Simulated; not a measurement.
Molecule: sum formula AlN$_{2}$H$_{4}$Cl (charge 0, singlet). SMILES: [NH2][Al]([NH2])[Cl]

Atoms: N1, Al2, N3, Cl4, H5, H6, H7, H8. Bonds: N1-Al2, N1-H5, N1-H6, Al2-N3, Al2-Cl4, N3-H7, N3-H8.

Optimised bond lengths (Å) and angles (degrees) at several levels: SVWN5/def2-TZVP with the program; B3LYP-D3(BJ)/def2-TZVP with the program; wB97X-V/def2-TZVP with the program.

| coordinate | SVWN5/def2-TZVP | B3LYP-D3(BJ)/def2-TZVP | wB97X-V/def2-TZVP |
|---|---|---|---|
| N1-Al2 | 1.753 | 1.761 | 1.762 |
| N1-H5 | 1.016 | 1.007 | 1.008 |
| Al2-N3 | 1.753 | 1.761 | 1.762 |
| Al2-Cl4 | 2.090 | 2.106 | 2.100 |
| Al2-N1-H5 | 126.0 | 125.7 | 125.8 |
| Al2-N1-H6 | 122.9 | 123.7 | 123.7 |
| H5-N1-H6 | 111.0 | 110.6 | 110.5 |
| N1-Al2-N3 | 123.9 | 123.3 | 123.5 |
| N1-Al2-Cl4 | 118.0 | 118.4 | 118.3 |
